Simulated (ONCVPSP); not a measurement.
# Pseudopotential generation for Si (Z = 14): ONCV, PBEsol, scalar-relativistic.

The input file (ONCVPSP 4.0.1):

```
# ATOM AND REFERENCE CONFIGURATION
# atsym  z   nc   nv     iexc    psfile
  Si 14.00    3    2  -116133      upf
#
#   n    l    f
    1    0    2.00
    2    0    2.00
    2    1    6.00
    3    0    2.00
    3    1    2.00
#
# PSEUDOPOTENTIAL AND OPTIMIZATION
# lmax
    2
#
#   l,   rc,      ep,       ncon, nbas, qcut
    0    1.25    0.00    4    8    6.70
    1    1.50    0.00    3    8    5.30
    2    1.40    0.43    4    6    7.30
#
# LOCAL POTENTIAL
# lloc, lpopt,  rc(5),   dvloc0
    4    4    1.15    3.00
#
# VANDERBILT-KLEINMAN-BYLANDER PROJECTORs
# l, nproj, debl
    0    3    0.40
    1    3    1.90
    2    2    2.70
#
# MODEL CORE CHARGE
# icmod, fcfact, rcfact
    3    3.00    1.60
#
# LOG DERIVATIVE ANALYSIS
# epsh1, epsh2, depsh
   -2.00    5.00    0.02
#
# OUTPUT GRID
# rlmax, drl
    6.00    0.01
#
# TEST CONFIGURATIONS
# ncnf
    4
# nvcnf
#   n    l    f
    2
    3    0    2.00
    3    1    1.00
#
    2
    3    0    2.00
    3    1    0.00
#
    2
    3    0    1.00
    3    1    0.00
#
    2
    3    0    1.00
    3    1    3.00
#
```

Command:

```bash
oncvpsp.x < Si.dat > Si.out
```

Resulting log (shortened: citation, most of the input echo, consistency checks and plot data are left out):

```
ONCVPSP  (Optimized Norm-Conservinng Vanderbilt PSeudopotential)
scalar-relativistic version 4.0.1

test_data: must have ncon+3 <= nbas <= ncon+5, l=   2
 for nproj=2
ERROR: test_data found   1 ERROR; stopping
```

The run stopped because the input breaks a rule of the program on the basis size: nbas must lie between ncon + 3 and ncon + 5.

The run took about 0.01 s on one core of a shared server CPU.
